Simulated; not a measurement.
Values are calculated unless marked as measured or tabulated.
Q: The mean radii <r> (bohr) of the occupied orbitals of an atom or ion are listed with their occupations. Level of theory: scalar-relativistic Kohn-Sham, r2SCAN, spin-unpolarised, spherical densities, finite nucleus; meta-GGA in the generalised Kohn-Sham scheme; Fermi nuclear charge, rms radius of each element as measured or else 0.836 A^(1/3) + 0.57 fm (a radial shooting solver on a logarithmic mesh with Libxc functionals).

orbital  occ.      <r>
1s          2  0.01069
2s          2  0.04482
2p          6  0.04411
3s          2   0.1164
3p          6   0.1246
3d         10   0.1146
4s          2   0.2488
4p          6   0.2754
4d         10   0.2845
4f         14   0.2720
5s          2   0.4983
5p          6   0.5705
5d         10   0.6492
6s          2    1.050
6p          6    1.298
5f         14   0.8234
6d          2    1.776
7p          1    2.969

Name the element and its charge.

A: Z = 107, bohrium, charge +4: Bh4+ in [Rn] 5f14 6d2 7p1. The 1s radius gives Z: for a bare nucleus <r> = (2 gamma + 1)/(2Z) with gamma = sqrt(1 - (Z/c)^2), 0.01051 bohr for Z = 107, and screening makes it slightly larger (0.01069 here). The occupations add up to 103, and the charge is Z minus that.

Timing: the run behind this took 0.22 s on one thread (processor not recorded).
